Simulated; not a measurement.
Species: C6H8 with the pieces (SMILES) C=C/C=C/C=C (charge 0, multiplicity 1).

These are B3LYP-D3(BJ)/def2-SVP values and carry that method's errors. No frequencies were computed at this level.

Input:
```yaml
crystal:
  periodic: [false, false, false]
  atoms:
    - { symbol: C, position_ang: [3.039717, 0.070641, -0.205183] }
    - { symbol: C, position_ang: [1.853384, 0.05378, 0.399251] }
    - { symbol: C, position_ang: [0.59893, 0.008761, -0.303492] }
    - { symbol: C, position_ang: [-0.598944, -0.008809, 0.304196] }
    - { symbol: C, position_ang: [-1.853167, -0.054054, -0.398946] }
    - { symbol: C, position_ang: [-3.039839, -0.070625, 0.204775] }
    - { symbol: H, position_ang: [3.124538, 0.050645, -1.279466] }
    - { symbol: H, position_ang: [3.962456, 0.10437, 0.347707] }
    - { symbol: H, position_ang: [1.796204, 0.074615, 1.48036] }
    - { symbol: H, position_ang: [0.651267, -0.011478, -1.384995] }
    - { symbol: H, position_ang: [-0.651468, 0.011618, 1.385669] }
    - { symbol: H, position_ang: [-1.795473, -0.074873, -1.480054] }
    - { symbol: H, position_ang: [-3.125447, -0.050442, 1.278993] }
    - { symbol: H, position_ang: [-3.962159, -0.104249, -0.348815] }
basis:
  gaussian: { orbitals: def2-svp }
hamiltonian:
  xc: b3lyp
  dispersion: d3bj
relax:
  max_steps: 150
  f_tol: 0.02
scf:
  lower_state_search: light
```

Output:

```
Functional definition: B3LYP
1441 factors; integrals over basis functions are off by at most 4.3e-4 eV
mean field evaluation 1: about -6337.5201 eV, gradient 5.6e1 eV
mean field evaluation 2: about -6337.7732 eV, gradient 5.7e1 eV
mean field evaluation 4: about -6346.4567 eV, gradient 4.1e0 eV
mean field evaluation 8: about -6346.5277 eV, gradient 1.7e-1 eV
mean field evaluation 16: about -6346.5278 eV, gradient 2.0e-5 eV
mean field -6346.52781673 eV, -233.2305954336 hartree, gradient 2.0e-5 eV, S^2 0.000000; 0 other end points of the search recorded, 0 dependent functions left out
reference -6346.52807066 eV, -233.2306047654 hartree; 22, 22 occupied and 102, 102 virtual orbitals, 1441 factors
relax step   1: F+E_penalty+E_count = -6347.01915088 eV  Δ(F+E_penalty+E_count) = +0.000e0 eV  max|allowed force component| = 6.183e-1 eV/Å  Δτ_max = 0.0000 Å  (27 SCF iters, accepted)
these checks for a lower state are left out or cut short: starts, cluster_reference, orbital_swaps, neighbouring_geometries, increment
1441 factors; integrals over basis functions are off by at most 4.6e-4 eV
mean field -6346.58684966 eV, -233.2327648538 hartree, gradient 1.4e-5 eV, S^2 0.000000; 0 other end points of the search recorded, 0 dependent functions left out
reference -6346.58710616 eV, -233.2327742802 hartree; 22, 22 occupied and 102, 102 virtual orbitals, 1441 factors
relax step   2: F+E_penalty+E_count = -6347.07460679 eV  Δ(F+E_penalty+E_count) = -5.546e-2 eV  max|allowed force component| = 1.529e-1 eV/Å  Δτ_max = 0.0361 Å  (29 SCF iters, accepted)
these checks for a lower state are left out or cut short: starts, cluster_reference, orbital_swaps, neighbouring_geometries, increment
1441 factors; integrals over basis functions are off by at most 4.7e-4 eV
mean field -6346.59176343 eV, -233.2329454317 hartree, gradient 1.4e-5 eV, S^2 0.000000; 0 other end points of the search recorded, 0 dependent functions left out
reference -6346.59202072 eV, -233.2329548868 hartree; 22, 22 occupied and 102, 102 virtual orbitals, 1441 factors
relax step   3: F+E_penalty+E_count = -6347.07844174 eV  Δ(F+E_penalty+E_count) = -3.835e-3 eV  max|allowed force component| = 1.797e-2 eV/Å  Δτ_max = 0.0108 Å  (30 SCF iters, accepted)
1441 factors; integrals over basis functions are off by at most 4.7e-4 eV
mean field evaluation 32: about -6346.5918 eV, gradient 1.4e-5 eV
mean field -6346.59176343 eV, -233.2329454317 hartree, gradient 1.4e-5 eV, S^2 0.000000; 1 other end points of the search recorded, 0 dependent functions left out
reference -6346.59202072 eV, -233.2329548868 hartree; 22, 22 occupied and 102, 102 virtual orbitals, 1441 factors
Total energy: -6347.07869903 eV, -233.2508399848 hartree
Atom 0 at     3.075168     0.071878    -0.206713 Å, force     0.016347    -0.006376    -0.005182 eV/Å
Atom 1 at     1.873201     0.054003     0.396556 Å, force    -0.017973     0.005378    -0.011057 eV/Å
Atom 2 at     0.604440     0.008721    -0.304780 Å, force     0.016674     0.000185     0.013211 eV/Å
Atom 3 at    -0.604437    -0.008838     0.305035 Å, force    -0.016718    -0.002141    -0.013267 eV/Å
Atom 4 at    -1.873107    -0.054663    -0.396438 Å, force     0.017876     0.001728     0.010826 eV/Å
Atom 5 at    -3.075207    -0.072128     0.206571 Å, force    -0.016471     0.007827     0.005122 eV/Å
Atom 6 at     3.162634     0.051148    -1.297681 Å, force    -0.003620     0.001868     0.000892 eV/Å
Atom 7 at     4.005376     0.105751     0.365150 Å, force    -0.007992     0.001916     0.008930 eV/Å
Atom 8 at     1.821585     0.075369     1.491961 Å, force     0.008914    -0.001241     0.001215 eV/Å
Atom 9 at     0.646221    -0.012123    -1.400923 Å, force    -0.008466    -0.001277    -0.000673 eV/Å
Atom 10 at    -0.646303     0.012449     1.401165 Å, force     0.008574    -0.000457     0.000710 eV/Å
Atom 11 at    -1.821320    -0.075434    -1.491848 Å, force    -0.008878    -0.001114    -0.001136 eV/Å
Atom 12 at    -3.162973    -0.050958     1.297505 Å, force     0.003781    -0.002862    -0.000842 eV/Å
Atom 13 at    -4.005279    -0.105275    -0.365558 Å, force     0.007952    -0.003435    -0.008750 eV/Å
Dipole moment:     0.000035     0.000269    -0.000000 e Å
```

Cost: around 19 core-seconds (rough).
